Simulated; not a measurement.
Task: The mean radii <r> (bohr) of the occupied orbitals of an atom or ion are listed with their occupations. Method: Dirac Kohn-Sham, BLYP, spin-unpolarised, spherical densities, finite nucleus; Fermi nuclear charge, rms radius of each element as measured or else 0.836 A^(1/3) + 0.57 fm; computed with a radial shooting solver on a logarithmic mesh with Libxc functionals.

| orbital | occ. | <r> |
|---|---|---|
| 1s1/2 | 2 | 0.01366 |
| 2s1/2 | 2 | 0.05655 |
| 2p1/2 | 2 | 0.04576 |
| 2p3/2 | 4 | 0.05599 |
| 3s1/2 | 2 | 0.1472 |
| 3p1/2 | 2 | 0.1382 |
| 3p3/2 | 4 | 0.1566 |
| 3d3/2 | 4 | 0.1351 |
| 3d5/2 | 6 | 0.1405 |
| 4s1/2 | 2 | 0.3201 |
| 4p1/2 | 2 | 0.3183 |
| 4p3/2 | 4 | 0.3549 |
| 4d3/2 | 4 | 0.3517 |
| 4d5/2 | 6 | 0.3626 |
| 4f5/2 | 6 | 0.3521 |
| 4f7/2 | 8 | 0.3575 |
| 5s1/2 | 2 | 0.6680 |
| 5p1/2 | 2 | 0.6948 |
| 5p3/2 | 4 | 0.7741 |
| 5d3/2 | 4 | 0.8683 |
| 5d5/2 | 6 | 0.8966 |
| 6s1/2 | 2 | 1.473 |
| 6p1/2 | 2 | 1.645 |
| 6p3/2 | 4 | 1.879 |
| 5f5/2 | 1.28571 | 1.446 |
| 5f7/2 | 1.71429 | 1.491 |
| 7s1/2 | 2 | 3.701 |

Name the element and its charge. Open shells, if any, are shared by 2j + 1.

Result: Z = 92, uranium, charge +1: U+ in [Rn] 5f3 7s2. The 1s radius gives Z: for a bare nucleus <r> = (2 gamma + 1)/(2Z) with gamma = sqrt(1 - (Z/c)^2), 0.01349 bohr for Z = 92, and screening makes it slightly larger (0.01366 here). The occupations add up to 91, and the charge is Z minus that.

Timing: the calculation behind this took 0.2 s of wall time on one thread (processor not recorded).
